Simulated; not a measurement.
Basis-set extrapolation for C₂H₈AlClSi (`[AlH2][CH2][SiH2]CCl`) (PBE0-D4/def2-TZVP geometry, frozen core). Multiplicity 1, RHF reference.

```json
{"": "HF", "def2-TZVPP": "-1070.804932", "def2-QZVPP": "-1070.837704"}
{"": "MP2 correlation", "def2-TZVPP": "-0.747480", "def2-QZVPP": "-0.804435"}
{"": "CCSD(T) correlation", "def2-TZVPP": "-0.849378", "def2-QZVPP": "not run"}
```

Energies in hartree. Use E(X) = E(∞) + A·exp(−7.88·√X) for Hartree–Fock and E(X) = E(∞) + B·X^(−2.97) for correlation, with X = 3 and 4, and add CCSD(T) minus MP2 of the smaller set to the MP2 limit.

**Question.** What is the CCSD(T) energy at the basis-set limit?

**Answer.** HF limit: -1070.837704 + (-0.032772) × 0.13774 = -1070.84222. MP2 limit: -0.804435 + (-0.056955) × 0.74074 = -0.84662. Higher-order term: -0.849378 − (-0.747480) = -0.10190. Total: -1071.79074 hartree, 358.2 kJ/mol below CCSD(T)/def2-TZVPP.

Wall times of runs on this molecule (13 atoms): PBE0-D4/def2-TZVPP single point, 12 s; MP2/def2-QZVPP single point, 83 s; PBE0-D4/def2-TZVP relaxation, 2.6 min; CCSD(T)/def2-TZVPP single point, 9.6 min. They ran on 4 threads of AMD EPYC 7571. The hosts were shared, and the program was a development build.
